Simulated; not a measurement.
Task: These are the eigenvalues of the occupied orbitals of an atom or ion with whole-number occupations (eV). All-electron calculation, Dirac Kohn-Sham, HCTH/407, spin-unpolarised, spherical densities, point nucleus. Program: a radial shooting solver on a logarithmic mesh with Libxc functionals.

1s1/2: -202937.4
2s1/2: -41667.17
2p1/2: -40349.86
2p3/2: -28247.63
3s1/2: -11218.32
3p1/2: -10643.39
3p3/2: -7703.495
3d3/2: -6919.192
3d5/2: -6432.967
4s1/2: -3247.239
4p1/2: -2977.988
4p3/2: -2134.404
4d3/2: -1751.251
4d5/2: -1618.966
4f5/2: -1116.174
4f7/2: -1076.971
5s1/2: -872.3188
5p1/2: -753.6272
5p3/2: -508.4489
5d3/2: -345.9590
5d5/2: -311.9963
6s1/2: -180.3970
6p1/2: -137.0352
5f5/2: -118.8712
5f7/2: -111.4315
6p3/2: -82.8904
6d3/2: -34.2798
6d5/2: -29.4986
7s1/2: -27.5942
7p1/2: -17.1147
6f5/2: -0.6370

Which element is it, and in what charge state? The configuration may be excited. Open shells, if any, fill j = l - 1/2 first.

Result: Z = 114, flerovium, charge 0: Fl in [Rn] 5f14 6d8 7s2 7p2 6f2. The list shows which subshells hold electrons but not how many an open one holds; the 1s level, -7457.8 hartree, gives Z - s = 122.1 by -(Z - s)^2/2, which with screening and relativity narrows Z to a few neighbours, and the depths of the outer levels then fix element, charge and occupations together.

Run time: the run behind this took 2.5 s (wall time) on one thread (processor not recorded).
